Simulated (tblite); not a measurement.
Compound: C3H8BrFSi.
Numbering: `[CH3:1][CH:2]([CH3:3])[Si@@H:4]([F:5])[Br:6]` (hydrogens: H7, H8, H9 on C1; H10 on C2; H11, H12, H13 on C3; H14 on Si4)

Computed with GFN2-xTB (tblite), gas phase: L-BFGS steps from a force-field or distance-geometry start until the largest atomic force falls under 0.01 eV/Å.

Step 18: E = -575.7587 eV
```
atom  x, y, z in Å  |  force x, y, z in eV/Å
C1     -0.4364    1.4047    0.4740   -0.007  -0.035  -0.004
C2     -0.2294   -0.1117    0.4362    0.011   0.000  -0.004
C3     -1.1836   -0.7562   -0.5751    0.020   0.025   0.023
Si4     1.5848   -0.5502    0.0880   -0.012   0.007  -0.003
F5      1.7595   -2.1469    0.0591   -0.020   0.010   0.017
Br6     2.1836    0.1052   -1.9248   -0.031   0.014  -0.024
H7     -1.4640    1.6409    0.7454   -0.005  -0.018  -0.012
H8     -0.2389    1.8437   -0.5036    0.014  -0.005   0.027
H9      0.2203    1.8771    1.2039   -0.005  -0.029  -0.031
H10    -0.4745   -0.5110    1.4281   -0.005   0.016  -0.009
H11    -1.0632   -1.8389   -0.6014    0.031   0.042   0.004
H12    -1.0096   -0.3623   -1.5761    0.006  -0.021   0.014
H13    -2.2158   -0.5400   -0.3028    0.002   0.010  -0.011
H14     2.5667   -0.0547    1.0268    0.000  -0.016   0.013
```

Step 19: E = -575.7591 eV
```
atom  x, y, z in Å  |  force x, y, z in eV/Å
C1     -0.4369    1.4050    0.4738   -0.001  -0.041  -0.001
C2     -0.2298   -0.1114    0.4379    0.023  -0.005  -0.002
C3     -1.1821   -0.7557   -0.5751    0.022   0.023   0.027
Si4     1.5839   -0.5515    0.0903   -0.017   0.013  -0.053
F5      1.7581   -2.1482    0.0589   -0.020   0.012   0.019
Br6     2.1768    0.1066   -1.9256   -0.035   0.004   0.001
H7     -1.4651    1.6399    0.7444    0.000  -0.008  -0.016
H8     -0.2372    1.8433   -0.5036    0.004  -0.008   0.026
H9      0.2196    1.8780    1.2034   -0.007  -0.027  -0.021
H10    -0.4749   -0.5105    1.4301   -0.012   0.021  -0.018
H11    -1.0605   -1.8380   -0.6020    0.025   0.031   0.008
H12    -1.0055   -0.3623   -1.5758    0.000  -0.013   0.013
H13    -2.2146   -0.5397   -0.3041    0.000   0.007  -0.016
H14     2.5676   -0.0561    1.0252    0.017  -0.009   0.031
```

Step 20: E = -575.7595 eV
```
atom  x, y, z in Å  |  force x, y, z in eV/Å
C1     -0.4376    1.4047    0.4736    0.005  -0.032   0.003
C2     -0.2300   -0.1110    0.4399    0.029  -0.008   0.001
C3     -1.1800   -0.7547   -0.5746    0.017   0.013   0.021
Si4     1.5827   -0.5527    0.0923   -0.010   0.019  -0.086
F5      1.7560   -2.1494    0.0590   -0.019   0.013   0.019
Br6     2.1679    0.1083   -1.9266   -0.035  -0.004   0.021
H7     -1.4663    1.6386    0.7428    0.005   0.000  -0.018
H8     -0.2350    1.8426   -0.5032   -0.007  -0.010   0.015
H9      0.2185    1.8786    1.2023   -0.005  -0.020   0.000
H10    -0.4758   -0.5094    1.4323   -0.017   0.021  -0.020
H11    -1.0567   -1.8363   -0.6025    0.017   0.009   0.015
H12    -1.0005   -0.3625   -1.5751   -0.004   0.000   0.008
H13    -2.2131   -0.5392   -0.3061   -0.001   0.005  -0.018
H14     2.5691   -0.0581    1.0237    0.027  -0.005   0.040
```

Step 21: E = -575.7599 eV
```
atom  x, y, z in Å  |  force x, y, z in eV/Å
C1     -0.4381    1.4039    0.4736    0.010  -0.011   0.006
C2     -0.2298   -0.1108    0.4421    0.024  -0.008   0.001
C3     -1.1775   -0.7535   -0.5739    0.007  -0.002   0.005
Si4     1.5816   -0.5536    0.0932    0.008   0.022  -0.079
F5      1.7536   -2.1505    0.0593   -0.018   0.013   0.017
Br6     2.1582    0.1100   -1.9274   -0.029  -0.007   0.022
H7     -1.4675    1.6374    0.7408    0.007   0.004  -0.018
H8     -0.2330    1.8416   -0.5025   -0.015  -0.011  -0.001
H9      0.2173    1.8789    1.2012   -0.001  -0.011   0.023
H10    -0.4771   -0.5080    1.4342   -0.017   0.014  -0.015
H11    -1.0525   -1.8343   -0.6027    0.007  -0.015   0.021
H12    -0.9953   -0.3627   -1.5741   -0.006   0.015   0.001
H13    -2.2116   -0.5386   -0.3087    0.001   0.004  -0.016
H14     2.5710   -0.0603    1.0226    0.021  -0.007   0.034
```

**Question.** Estimate the geometry and energy of step 22. (The exact step hangs on the optimiser's Hessian estimate; all steps are aligned on step 21, rigid shifts and turns removed.)

**Answer.** E = -575.7602 eV, largest force 0.047 eV/Å
```
atom  x, y, z in Å  |  force x, y, z in eV/Å
C1     -0.4383    1.4031    0.4736    0.012   0.009   0.006
C2     -0.2292   -0.1108    0.4436    0.012  -0.004  -0.002
C3     -1.1756   -0.7528   -0.5732   -0.001  -0.014  -0.010
Si4     1.5812   -0.5538    0.0927    0.022   0.020  -0.037
F5      1.7515   -2.1509    0.0599   -0.015   0.013   0.013
Br6     2.1506    0.1112   -1.9277   -0.018  -0.002   0.003
H7     -1.4681    1.6367    0.7389    0.007   0.004  -0.015
H8     -0.2319    1.8406   -0.5019   -0.016  -0.009  -0.013
H9      0.2164    1.8790    1.2009    0.002  -0.005   0.036
H10    -0.4784   -0.5067    1.4354   -0.012   0.005  -0.007
H11    -1.0494   -1.8332   -0.6025    0.000  -0.027   0.023
H12    -0.9917   -0.3625   -1.5732   -0.006   0.021  -0.004
H13    -2.2105   -0.5382   -0.3109    0.004   0.002  -0.011
H14     2.5727   -0.0622    1.0223    0.007  -0.013   0.017
```

The energy changes by -0.0003 eV. The first-order estimate −F·Δx gives -0.0004 eV and the mean of the old and new forces, exact on a quadratic surface, -0.0003 eV. The step makes an angle of 72° with the force vector and moves no atom by more than 0.008 Å.

What follows is the cost of the whole relaxation. On one thread, Arm Neoverse N1 (aarch64), no GPU, shared host, this took 0.36 s of wall time.
